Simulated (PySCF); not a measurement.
C4H6OSi, SMILES O=C1CC=C[SiH2]1. Heavy atoms are numbered as in [O:1]=[C:2]1[CH2:3][CH:4]=[CH:5][SiH2:6]1. Hydrogens are named by the atom that carries them.

The structure is a stationary point at r2SCAN-D4/def2-SVP. The structure was generated by enumeration, and PubChem lists no compound with its InChIKey, so it may never have been made. The values are those of a single conformer.

Computed with PBE/def2-TZVP run with PySCF.

ESP charges are fitted to the potential on shells at 1.4 to 2.0 van der Waals radii. Atomic charges (e), one atom of each kind:

| atom | IAO | meta-Löwdin | ESP fit |
|---|---|---|---|
| O1 | -0.36 | -0.35 | -0.46 |
| C2 | 0.16 | 0.18 | 0.49 |
| C3 (CH2) | -0.34 | -0.27 | -0.30 |
| C4 (CH) | -0.11 | … | -0.07 |
| C5 (CH) | -0.44 | … | -0.33 |
| Si6 (SiH2) | 0.62 | … | 0.21 |
| H on C3 | 0.18 | 0.15 | 0.13 |
| H on C4 | 0.15 | … | 0.12 |
| H on C5 | 0.16 | 0.13 | 0.17 |
| H on Si6 | -0.10 | … | -0.05 |

Q: Fill in the missing entries. (An estimate is asked for; the answer gives what the named calculation found.)

A: 
- C4 (CH), meta-Löwdin: -0.08
- C5 (CH), meta-Löwdin: -0.36
- Si6 (SiH2), meta-Löwdin: 0.48
- H on C4, meta-Löwdin: 0.12
- H on Si6, meta-Löwdin: -0.07

Computed Mayer and Wiberg (Löwdin basis) orders of the bonds:
```json
[
 {"bond": "O1–C2", "Mayer": "2.13", "Wiberg": "2.74"},
 {"bond": "C2–C3", "Mayer": "0.86", "Wiberg": "1.17"},
 {"bond": "C3–C4", "Mayer": "0.99", "Wiberg": "1.23"},
 {"bond": "C4–C5", "Mayer": "1.87", "Wiberg": "2.01"},
 {"bond": "C2–Si6", "Mayer": "1.00", "Wiberg": "0.98"},
 {"bond": "C5–Si6", "Mayer": "0.99", "Wiberg": "1.14"}
]
```
